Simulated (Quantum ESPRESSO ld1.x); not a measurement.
Results of a calculation; reference values are marked as such.
Species: Sn49+. Configuration: 2p1 (not the ground configuration). Level of theory: scalar-relativistic Kohn-Sham, LDA (Slater exchange, VWN5 correlation), spin-polarised, spherical densities, point nucleus; open shells are filled with parallel spins first (ld1.x of Quantum ESPRESSO 7.5).

Normalised radial functions P(r) = r R(r), r in bohr:

| r | 2p up | 2p down |
|---|---|---|
| 0.001919 | 0.0186 | 0.0184 |
| 0.002307 | 0.0257 | 0.0255 |
| 0.002795 | 0.0361 | 0.0358 |
| 0.003359 | 0.0500 | 0.0495 |
| 0.004038 | 0.0691 | 0.0685 |
| 0.004854 | 0.0954 | 0.0946 |
| 0.005834 | 0.1314 | 0.1303 |
| 0.007069 | 0.1830 | 0.1814 |
| 0.008497 | 0.2502 | 0.2480 |
| 0.01021 | 0.3401 | 0.3370 |
| 0.01228 | 0.4588 | 0.4547 |
| 0.01476 | 0.6133 | 0.6079 |
| 0.01788 | 0.8201 | 0.8128 |
| 0.02149 | 1.0677 | 1.0583 |
| 0.02584 | 1.3659 | 1.3539 |
| 0.03105 | 1.7105 | 1.6958 |
| 0.03763 | 2.1040 | 2.0865 |
| 0.04523 | 2.4845 | 2.4650 |
| 0.05437 | 2.8241 | 2.8039 |
| 0.06535 | 3.0657 | 3.0473 |
| 0.07855 | 3.1487 | 3.1351 |
| 0.09518 | 3.0148 | 3.0096 |
| 0.1144 | 2.6630 | 2.6678 |
| 0.1375 | 2.1341 | 2.1482 |
| 0.1653 | 1.5214 | 1.5413 |
| 0.1987 | 0.9423 | 0.9624 |
| 0.2407 | 0.4772 | 0.4925 |
| 0.2894 | 0.2018 | 0.2108 |
| 0.3478 | 0.0668 | 0.0708 |

2p up: eigenvalue -8562.5 eV, 0 radial nodes, <r> = 0.0975 bohr, 90 % of the charge inside 0.157 bohr. 2p down (empty): eigenvalue -8430.0 eV, 0 radial nodes, <r> = 0.0982 bohr, 90 % of the charge inside 0.158 bohr.

Time and hardware: the calculation behind this needed 1.3 s of wall time on one thread (processor not recorded).
